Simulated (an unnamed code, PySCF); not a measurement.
System: C2H10Si2 (charge 0, singlet). SMILES: C[SiH](C)[SiH3]
Geometry from a B3LYP-D3(BJ)/def2-TZVP (unnamed code) optimisation:
```xyz
14

C     -1.3398     1.3758    -0.7059
Si    -0.5656    -0.0053     0.3121
C     -1.1060    -1.6886    -0.3340
Si     1.7746     0.1666     0.2569
H     -2.4300     1.3125    -0.6780
H     -1.0258     1.3122    -1.7499
H     -1.0498     2.3574    -0.3272
H     -1.0044     0.1331     1.7279
H     -0.7861    -1.8289    -1.3687
H     -0.6795    -2.4973     0.2620
H     -2.1937    -1.7842    -0.3022
H      2.2326     1.4797     0.7792
H      2.2712     0.0351    -1.1384
H      2.4142    -0.9010     1.0681
```
Charge 0, spin multiplicity 1.

PBE beside other levels, property by property. Cores are frozen in the correlated levels unless marked. Open shells are spin-unrestricted. No spin-orbit coupling. Non-relativistic. Basis-set limits of correlation are two-point, X^-3; Hartree-Fock from the larger set. The bracket is a focal-point correction in the basis named. Rows marked 298 K are enthalpies with B3LYP-D3(BJ) harmonic zero-point and thermal terms. Atomisation energies are electronic, to ground-state atoms; the column to compare with has the core term from cc-pwCVTZ added, other frozen-core levels have none. Vertical energies are electronic, to the SCF solution reached for that spin. Frequencies are from the unnamed code or PySCF. Anions need diffuse functions, of which def2-TZVPD holds fewer than the aug- sets. The coupled-cluster column (unnamed code) is a level with limits of its own: (a) RI-MP2/CBS(aug-cc-pV(T+d)Z,aug-cc-pV(Q+d)Z)+[CCSD(T)-MP2]/aug-cc-pV(T+d)Z; (b) CCSD(T)/CBS(aug-cc-pV(T+d)Z,aug-cc-pV(Q+d)Z); (c) CCSD(T)/CBS(cc-pV(T+d)Z,cc-pV(Q+d)Z).

| property | r2SCAN-D4/def2-TZVPD (unnamed code + dftd4) | B3LYP-D3(BJ)/def2-TZVPD (unnamed code + dftd3) | wB97M-V/def2-TZVPD (unnamed code) | coupled cluster |
|---|---|---|---|---|
| Si-Si bond dissociation enthalpy, 298 K, to [SiH3] (SiH3) + C[SiH]C (kcal/mol) | 71.7 | 74.3 | 78.6 | 78.0 (c) |
| C-Si bond dissociation enthalpy, 298 K, to C[SiH][SiH3] + [CH3] (CH3) (kcal/mol) | 79.7 | 82.7 | 88.3 | 87.0 (b) |
| C-H bond dissociation enthalpy, 298 K, to [CH2][SiH](C)[SiH3] + H atom (kcal/mol) | 95.2 | 98.2 | 100.2 | 100.6 (c) |
| deprotonation enthalpy (H-Si bond), 298 K, to C[SiH](C)[SiH2-] + H+ (kcal/mol) | 363.0 | 364.9 | 360.0 | 363.7 (b) |
| atomisation energy (kcal/mol) | 1142.7 | 1144.4 | 1142.5 | 1145.8 (b) |
| vertical ionisation energy to the doublet (eV) | 9.56 | 9.67 | 9.82 | 9.96 (a) |
| vertical triplet-singlet gap (eV) | 5.83 | 6.03 | 6.32 | 6.31 (a) |
| deprotonation enthalpy (C-H bond), 298 K, to [CH2-][SiH](C)[SiH3] + H+ (kcal/mol) | 383.1 | 384.7 | 381.3 | 383.8 (b) |

**Question.** What does PBE/def2-TZVPD (unnamed code) give for each property, and on which side of coupled cluster does it fall?

**Answer.** 
- Si-Si bond dissociation enthalpy, 298 K, to [SiH3] (SiH3) + C[SiH]C: PBE lies 5.8 kcal/mol below coupled cluster; PBE gives 72.2 kcal/mol.
- C-Si bond dissociation enthalpy, 298 K, to C[SiH][SiH3] + [CH3] (CH3): PBE lies 4.8 kcal/mol below coupled cluster; PBE gives 82.2 kcal/mol.
- C-H bond dissociation enthalpy, 298 K, to [CH2][SiH](C)[SiH3] + H atom: PBE lies 4.1 kcal/mol below coupled cluster; PBE gives 96.5 kcal/mol.
- deprotonation enthalpy (H-Si bond), 298 K, to C[SiH](C)[SiH2-] + H+: PBE lies 4.8 kcal/mol below coupled cluster; PBE gives 358.9 kcal/mol.
- atomisation energy: PBE lies 10.5 kcal/mol below coupled cluster; PBE gives 1135.3 kcal/mol.
- vertical ionisation energy to the doublet: PBE lies 0.52 eV below coupled cluster; PBE gives 9.44 eV.
- vertical triplet-singlet gap: PBE lies 0.61 eV below coupled cluster; PBE gives 5.70 eV.
- deprotonation enthalpy (C-H bond), 298 K, to [CH2-][SiH](C)[SiH3] + H+: PBE lies 4.7 kcal/mol below coupled cluster; PBE gives 379.1 kcal/mol.
